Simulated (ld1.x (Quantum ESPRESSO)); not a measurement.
# polonium (Po): variants of one TM potential

Base potential:

- Element: Po
- Generator: ld1.x (Quantum ESPRESSO) 7.5
- Type: norm-conserving Troullier–Martins (Kleinman–Bylander form)
- Functional: PBE
- Relativity: non-relativistic
- Frozen core: [Xe] 4f14 5d10
- Valence charge: 6
- Reference configuration: 6s2 6p4
- Partial waves: 6p (bound): rc 2.00 bohr; 6s (bound): rc 1.90 bohr
- Local potential: the s channel
- Core correction: none

All-electron outer shells of the reference configuration (PBE, non-relativistic, ld1.x):

```json
{"shell": "5p", "level (eV)": "-99.47", "outermost node (bohr)": "0.49", "outermost maximum (bohr)": "0.88"}
{"shell": "5d", "level (eV)": "-37.65", "outermost node (bohr)": "0.50", "outermost maximum (bohr)": "0.99"}
{"shell": "6s", "level (eV)": "-13.19", "outermost node (bohr)": "1.07", "outermost maximum (bohr)": "2.03"}
{"shell": "6p", "level (eV)": "-5.77", "outermost node (bohr)": "1.15", "outermost maximum (bohr)": "2.38"}
```

Cutoffs, loose and tight: the cutoffs (Ry, on a coarse ladder) from which the occupation-weighted sum of valence levels, in a spherical-Bessel basis at the reference potential, stays within 10 and 1 mRy of its value at 400 Ry. They do not see the model core or the augmentation charge, which bear on the density cutoff. Test errors are all-electron minus pseudo excitation energies from the reference, over the configurations 6s2 6p3; 6s2 6p2; 6s2 6p1; 6s1 6p5; 6s2 6p0; 6s0 6p6; 6s2 6p4.3. A dash means not determined; rows that change the core or the reference have their own tests. The largest error is taken over the tests solved by every variant that gives reliable tests at all: 6s0 6p6; 6s1 6p5; 6s2 6p2; 6s2 6p3; 6s2 6p4.3.

A true bound ghost makes a file unfit for plane-wave use even where its test errors are small: the radial tests pick states by their node count and pass the ghost by. Where a test does run into it, the solver fails or the error is huge.

```csv
change,outcome,"cutoff, loose","cutoff, tight",bound ghosts,largest test error (meV)
base,generated,25 Ry,50 Ry,none,+23
core correction a·sin(br)/r model core inside 2.00 bohr,generated,25 Ry,50 Ry,none,-22
"all radii scaled by about 0.73 (s 1.40, p 1.46 bohr)",generated,230 Ry,over 300 Ry,p,+83
"type PAW; waves now 6s (bound): rcut 1.65, rcutus 1.90 bohr; 6s channel at 2.8 Ry: rcut 1.65, rcutus 1.90 bohr; 6p (bound): rcut 1.75, rcutus 2.00 bohr; 6p channel at 0.45 Ry: rcut 1.75, rcutus 2.00 bohr; local potential all-electron potential smoothed inside 1.55 bohr (lloc = -2); core correction a·sin(br)/r model core, default radius (ld1.x builds one for every PAW set, though the input has nlcc=.false.); augmentation PSQ, inside the norm-conserving radii",failed: new_paw_hamiltonian: negative rho,–,–,–,–
wave 6s (bound): rc 1.90 bohr becomes 6s (bound): rc 1.80 bohr,generated,30 Ry,70 Ry,none,+21
wave 6s (bound): rc 1.90 bohr becomes 6s (bound): rc 2.32 bohr,generated,25 Ry,50 Ry,none,+23
wave 6s (bound): rc 1.90 bohr becomes 6s (bound): rc 2.80 bohr,generated,25 Ry,50 Ry,none,-1.1
core correction a·sin(br)/r model core inside 1.00 bohr,generated,25 Ry,50 Ry,none,-25
```

Task: What comes out with this change to the base: local potential the p channel?

Result: outcome: generated; cutoff, loose: 25 Ry; cutoff, tight: 50 Ry; bound ghosts: s; largest test error (meV): -46.

Task: What comes out with this change to the base: scalar-relativistic?

Result: outcome: generated; cutoff, loose: 30 Ry; cutoff, tight: 55 Ry; bound ghosts: none; largest test error (meV): +52.

Time and hardware: 10 timed runs behind this (1 unconverged or failed) lasted 0.13 to 1.4 s of wall time each (median 0.97 s), on one thread (processor not recorded).
